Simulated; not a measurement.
Np I, 93 electrons, occupied as [Rn] 5f4 7s2 6f1 (not the ground configuration). Method: scalar-relativistic Kohn-Sham, LDA (Slater exchange, Perdew-Wang correlation), spin-polarised, spherical densities, finite nucleus; open shells are filled with parallel spins first (spin-orbit coupling, left out, can overturn this in heavy ions); Fermi nuclear charge, rms radius 5.7436 fm; computed with a radial shooting solver on a logarithmic mesh with Libxc functionals.

Local quantities along the radius. ELF = 1/(1 + alpha^2) is the electron localisation function; alpha = (tau - tau_W)/tau_unif compares the Pauli kinetic energy density with that of the uniform gas (summed over spins); 4 pi r^2 rho is in e/bohr; s = |grad rho|/(2 (3 pi^2)^(1/3) rho^(4/3)) is the reduced gradient; -r V(r) is the screened charge that the Kohn-Sham potential of spin up presents (atomic units). tau is taken from the large components.

r (bohr),ELF,alpha,4 pi r^2 rho,s,-r V(r)
0.001114,1.000,0.02202,26.70,0.8902,92.27
0.001338,0.999,0.02430,33.57,0.8231,92.12
0.001609,0.999,0.02725,41.83,0.7685,91.93
0.001934,0.999,0.03113,51.57,0.7252,91.72
0.002325,0.999,0.03636,62.77,0.6924,91.45
0.002794,0.998,0.04356,75.26,0.6696,91.14
0.003332,0.997,0.05323,88.04,0.6567,90.79
0.004005,0.995,0.06788,101.6,0.6523,90.35
0.004814,0.992,0.09001,114.3,0.6572,89.84
0.005787,0.985,0.1247,125.0,0.6711,89.23
0.006956,0.968,0.1813,132.1,0.6931,88.52
0.008361,0.929,0.2763,134.8,0.7198,87.70
0.00997,0.845,0.4286,132.8,0.7422,86.78
0.01198,0.681,0.6847,127.2,0.7451,85.67
0.0144,0.481,1.038,120.9,0.6984,84.39
0.01731,0.354,1.350,118.3,0.5804,82.92
0.02081,0.348,1.370,123.7,0.4230,81.23
0.02502,0.456,1.091,138.9,0.3088,79.31
0.03007,0.619,0.7848,160.1,0.2826,77.14
0.03586,0.724,0.6173,177.6,0.3221,74.80
0.0431,0.737,0.5972,183.1,0.3958,72.07
0.05181,0.633,0.7618,171.8,0.4634,69.05
0.06227,0.440,1.127,153.2,0.4567,65.72
0.07485,0.351,1.361,145.2,0.3267,62.10
0.08998,0.464,1.075,156.8,0.2093,58.19
0.1073,0.644,0.7442,173.8,0.2301,54.20
0.129,0.702,0.6511,172.0,0.3410,49.82
0.155,0.557,0.8920,142.8,0.4498,45.30
0.1863,0.327,1.434,113.3,0.3876,40.65
0.224,0.383,1.269,111.6,0.1813,35.96
0.2692,0.632,0.7628,126.0,0.1839,31.32
0.321,0.716,0.6296,121.7,0.3211,27.07
0.3859,0.601,0.8152,90.15,0.4905,23.01
0.4638,0.356,1.345,57.52,0.5374,19.35
0.5575,0.356,1.344,43.46,0.3568,16.08
0.6702,0.588,0.8363,39.76,0.3209,13.15
0.8056,0.627,0.7715,33.01,0.4425,10.57
0.9606,0.491,1.018,23.73,0.5439,8.463
1.155,0.399,1.226,16.34,0.5423,6.648
1.388,0.476,1.050,12.01,0.5320,5.203
1.668,0.561,0.8841,8.562,0.6462,4.075
2.005,0.485,1.031,5.302,0.8581,3.212
2.41,0.289,1.570,2.904,1.057,2.564
2.897,0.199,2.005,1.617,1.097,2.096
3.455,0.305,1.511,1.013,1.129,1.782
4.153,0.589,0.8360,0.6014,1.462,1.532
4.992,0.593,0.8291,0.2896,2.235,1.308
6,0.052,4.252,0.1067,3.462,1.091
7.212,0.002,22.56,0.03978,3.302,0.9118
8.669,0.003,19.34,0.03315,0.3674,0.8332
10.34,0.007,11.60,0.04771,0.1313,0.8226
12.43,0.016,7.938,0.06839,0.1983,0.8225
14.94,0.024,6.335,0.07970,0.6859,0.8073
17.95,0.025,6.257,0.06755,1.397,0.7531
21.58,0.015,8.214,0.03736,2.648,0.6406
25.94,0.004,15.24,0.01230,5.260,0.4758
30.93,0.001,39.33,0.002488,11.14,0.3058
37.18,0.000,155.4,0.0002635,27.74,0.1604

On this mesh the ELF has minima near r = 0.021, 0.075, 0.19, 0.46, 1.2, 2.9 bohr, which separate the shells, and maxima near 0.043 (0.74), 0.13 (0.70), 0.32 (0.72), 0.81 (0.63), 1.7 (0.56), 5.0 (0.59).

The run behind this needed 0.47 s of wall time on one thread (processor not recorded).
